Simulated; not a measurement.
Cost and result up the ladder for CH26Sn15, a nanocrystal cut from the lattice of tin (1 of the caps CH3) (42 atoms). Charge 0, multiplicity 1. Geometry: PBE-D4/def2-SVP.

```xyz
42

Sn   -2.997   -3.011   -3.019
Sn    2.988   -0.926    3.772
Sn    0.012   -1.944    0.391
Sn   -4.085    0.146    0.134
Sn   -1.097    1.192    3.548
Sn   -0.267    2.537   -0.764
Sn   -3.247    1.482   -4.178
Sn    2.713    3.578    2.665
Sn   -0.292   -2.848   -2.260
Sn   -4.331   -0.569   -2.583
Sn    2.736   -1.780    1.101
Sn    1.625    1.498    4.220
Sn   -0.562    1.999   -3.514
Sn    2.413    3.088   -0.090
Sn   -1.366    0.480    0.827
C     3.723   -3.701    0.762
H    -3.142   -3.492   -4.683
H    -3.761   -4.245   -2.065
H     4.660   -0.757    4.222
H     2.313   -2.140    4.817
H    -0.749   -3.132    1.417
H    -4.795   -1.080    1.142
H    -4.953    1.621    0.446
H    -1.829   -0.032    4.543
H    -1.958    2.672    3.851
H    -1.193    3.974   -0.419
H    -3.395    1.080   -5.863
H    -4.164    2.935   -3.920
H     4.390    3.819    3.058
H     1.887    5.058    3.046
H     0.470   -4.402   -2.439
H     0.540   -1.759   -3.326
H    -6.017   -0.767   -2.987
H     3.576   -4.004   -0.293
H     4.807   -3.599    0.970
H     3.289   -4.468    1.430
H     3.483   -0.598    0.065
H     1.763    1.930    5.905
H     0.413    0.626   -3.928
H     0.034    3.343   -4.442
H     3.398    1.737   -0.553
H     2.968    4.460   -1.003
```

The program on 2 threads of AMD EPYC 7R13 on a shared host and a share (18 GiB) of an NVIDIA H100 80GB HBM3. Times are rough, and most runs start from the orbitals of an earlier one. r2SCAN0-D4/def2-SVP serves as the yardstick here, not as an exact answer. Differences are given only for rows in sets of like size (and for xTB, whose basis is part of the method), since another set adds its own error. Binding counts from free atoms at the same level (Sn triplet, C triplet, H doublet; other spins of the atoms weren't run), without zero-point energy or a counterpoise term.

In the def2 sets Sn takes a core potential; there is no spin–orbit coupling. Correlated methods freeze 61 core orbitals; core or outer-core shells of Sn are correlated, in sets that lack core-valence functions. The rows differ in basis, and correlated rows in double-zeta sets carry the largest basis error. Single mean-field runs in def2-SVP, def2-mTZVP are fitted with def2-universal-jkfit.

Correlated methods converge slowly with the basis, most of all in double-zeta sets.

| level | functions | wall time |
| --- | --- | --- |
| PBE0-D4/def2-SVP | 534 | 5.5 s |
| r2SCAN0-D4/def2-SVP | 534 | 6.5 s |
| r2SCAN-D4/def2-SVP | 534 | 6.5 s |
| r2SCAN-D4/def2-mTZVP | 637 | 7 s |
| PBE-D4/def2-SVP (with forces) | 534 | 7.5 s |
| MP2/def2-SVP | 534 | 12 s |

Task: Estimate what each level gives for the binding energy per atom (eV).

Result: 
```tsv
level	binding energy per atom (eV)	difference from r2SCAN0-D4/def2-SVP (eV)
PBE0-D4/def2-SVP	2.54	0.01
r2SCAN0-D4/def2-SVP	2.53	0.00
r2SCAN-D4/def2-SVP	2.55	0.01
r2SCAN-D4/def2-mTZVP	2.52	–
PBE-D4/def2-SVP (with forces)	2.55	0.02
MP2/def2-SVP	2.36	-0.18
```
